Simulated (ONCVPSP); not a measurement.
## Building the ONCV potential for radon (Rn) (PBEsol, scalar-relativistic).

- Element: Rn
- Generator: ONCVPSP 4.0.1
- Type: optimised norm-conserving Vanderbilt (ONCV)
- Functional: PBEsol
- Relativity: scalar-relativistic
- Frozen core: [Xe] 4f14
- Valence charge: 18
- Reference configuration: 5d10 6s2 6p6
- Partial waves: 6s: rc 1.60 bohr, ncon 5, nbas 8, qcut 3.9 1/bohr, local; 6p: rc 2.15 bohr, ncon 4, nbas 7, qcut 4.1 1/bohr, 2 projectors, debl 1.8 Ha; 5d: rc 1.60 bohr, ncon 4, nbas 8, qcut 10.3 1/bohr, 1 projector
- Local potential: the s channel
- Core correction: none

**Question.** Estimate the cutoffs (Ha) at which the residual kinetic energy of the hardest occupied pseudo-wave falls to 1 and 0.1 mHa per electron.

**Answer.** 60 Ha and 69 Ha.

**Question.** What does a ghost test show?

**Answer.** No bound ghost flagged; no localised positive-energy state flagged.

**Question.** Which valence shell sets the plane-wave cutoff?

**Answer.** 6s: 60 Ha for 1 mHa per electron, against 34 Ha for 5d.

**Question.** Tests: 5d10 6s2 6p5; 5d10 6s2 6p4; 5d10 6s2 6p3; 5d10 6s2 6p5.5. Which has the largest error in its energy relative to the reference configuration, and how large is it?

**Answer.** 5d10 6s2 6p3, with -26 meV (all-electron minus pseudo) on +61.98 eV.

Cost: the ONCVPSP run behind this took 3.7 s of wall time on one thread (processor not recorded).
